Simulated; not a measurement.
cis-[Fe(NCS)2(en)2]+ (C6H16FeN6S2⁺). Charge 1, multiplicity 2. Geometry r2SCAN-D4/def2-SVP; atoms count from 1.

| atom | x (Å) | y (Å) | z (Å) |
| --- | --- | --- | --- |
| Fe1 | 0.344 | -0.164 | 0.021 |
| N2 | 1.025 | -1.686 | -0.775 |
| C3 | 1.514 | -2.631 | -1.327 |
| S4 | 2.141 | -3.895 | -2.067 |
| N5 | 1.870 | 0.309 | 0.951 |
| C6 | 2.855 | 0.550 | 1.591 |
| S7 | 4.155 | 0.895 | 2.445 |
| N8 | -1.454 | -0.699 | -0.792 |
| C9 | -1.962 | -1.868 | -0.022 |
| C10 | -1.692 | -1.610 | 1.447 |
| N11 | -0.261 | -1.274 | 1.576 |
| H12 | -2.171 | 0.033 | -0.817 |
| H13 | -1.310 | -0.979 | -1.766 |
| H14 | -3.031 | -2.053 | -0.214 |
| H15 | -1.396 | -2.750 | -0.359 |
| H16 | -2.285 | -0.751 | 1.807 |
| H17 | -1.979 | -2.480 | 2.060 |
| H18 | 0.318 | -2.117 | 1.495 |
| H19 | -0.039 | -0.875 | 2.492 |
| N20 | 0.978 | 0.933 | -1.532 |
| C21 | 0.329 | 2.259 | -1.530 |
| C22 | 0.215 | 2.699 | -0.084 |
| N23 | -0.447 | 1.604 | 0.677 |
| H24 | 1.985 | 1.022 | -1.354 |
| H25 | 0.898 | 0.466 | -2.440 |
| H26 | 0.884 | 3.002 | -2.126 |
| H27 | -0.671 | 2.157 | -1.986 |
| H28 | 1.218 | 2.835 | 0.349 |
| H29 | -0.330 | 3.652 | 0.010 |
| H30 | -1.465 | 1.698 | 0.596 |
| H31 | -0.237 | 1.716 | 1.673 |

Single mean-field runs in def2-TZVP are fitted with def2-universal-jkfit. The name describes the sextet; other states may take another shape. At PBE0-D4/def2-TZVP a sextet of charge 1 lies 0.57 eV below the doublet, each at its own geometry.

(1) Estimate the Mulliken populations of the heavy atoms from the PBE0/def2-TZVP orbitals of the program.

(2) Where does the spin sit?

(3) And the Mayer bond orders between heavy atoms (over 0.3)?

Results:

(1) 
```
atom  charge (e)  spin (α − β)  d electrons
 Fe1       -0.06          0.83         6.71
  N2       -0.19          0.02            –
  C3        0.05         -0.03            –
  S4       -0.15          0.12            –
  N5       -0.19          0.02            –
  C6        0.05         -0.03            –
  S7       -0.15          0.12            –
  N8       -0.32         -0.01            –
  C9       -0.20          0.00            –
 C10       -0.19          0.00            –
 N11       -0.29         -0.02            –
 N20       -0.29         -0.02            –
 C21       -0.19          0.00            –
 C22       -0.20          0.00            –
 N23       -0.32         -0.01            –
```
Mulliken values depend strongly on the basis.

(2) Summed by element: Fe 0.83, N -0.03, C -0.05, S 0.25, H 0.00, of 1 unpaired in all. Largest on single atoms: Fe1 0.83, S4 0.12, S7 0.12.

(3) Fe1–N2 0.88 (1.85 Å); Fe1–N5 0.88 (1.85 Å); Fe1–N8 0.55 (2.04 Å); Fe1–N11 0.60 (2.00 Å); Fe1–N20 0.60 (2.00 Å); Fe1–N23 0.55 (2.04 Å); N2–C3 2.11 (1.20 Å); C3–S4 2.02 (1.59 Å); N5–C6 2.11 (1.20 Å); C6–S7 2.02 (1.59 Å); N8–C9 0.95 (1.49 Å); C9–C10 1.02 (1.52 Å); C10–N11 0.94 (1.48 Å); N20–C21 0.94 (1.48 Å); C21–C22 1.02 (1.52 Å); C22–N23 0.95 (1.49 Å).
